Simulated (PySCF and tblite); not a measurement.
Results of a calculation; reference values are marked as such.
System: C₈H₆O₂, numbered as in [cH:1]1[cH:2][o:3][c:4](-[c:5]2[cH:6][cH:7][o:8][cH:9]2)[cH:10]1.

Motion: rotation about the C4–C5 bond (torsion O3–C4–C5–C6 from 180° to 360°, rising). GFN2-xTB gives an electronic barrier of 4.7 kcal/mol and a reaction energy of 0.5 kcal/mol.

Question: What does PBE0/pcSseg-1 + D3(BJ), IEF-PCM dimethylsulfoxide give on GFN2-xTB geometries?

Answer: A barrier of 4.2 kcal/mol, 0.6 below the tight-binding barrier (from unrounded values), a reaction energy of 0.6 kcal/mol and, with GFN2-xTB thermal terms, ΔG‡(298 K) = 4.6 kcal/mol and k = 5.5×10⁹ s⁻¹ (2 equivalent paths).

Programs: tblite and PySCF.

The run behind this (16 atoms in its input) took 1.7 min on one thread of Arm Neoverse V1, with a peak memory of 1 GiB. The host was shared with other jobs.
